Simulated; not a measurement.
Input:

Input:
```yaml
crystal:
  periodic: [false, false, false]
  atoms:
    - {symbol: Zr, position_ang: [-0.00000000, 0.00000000, 0.00000000]}
    - {symbol: H, position_ang: [0.93193131, 1.19448915, 1.21314022]}
    - {symbol: H, position_ang: [0.95523157, -1.18293019, -1.20632430]}
    - {symbol: H, position_ang: [-0.94669774, 1.20396427, -1.19215894]}
    - {symbol: H, position_ang: [-0.94046514, -1.21552324, 1.18534302]}
basis:
  gaussian:
    orbitals: def2-TZVP
total_charge: -1
magnetization: {spin_polarized: true, initial_magnetization: 1}
correlation: {method: mp2, electrons: outside_noble_gas}
relax: {f_tol: 0.003, max_steps: 100}
```

Problem. Which total energy does the run end on?

Solution. -48.91216 Eh (MP2/def2-TZVP). The basis has 64 functions.

The spin state was set by rule; other spins were not relaxed.
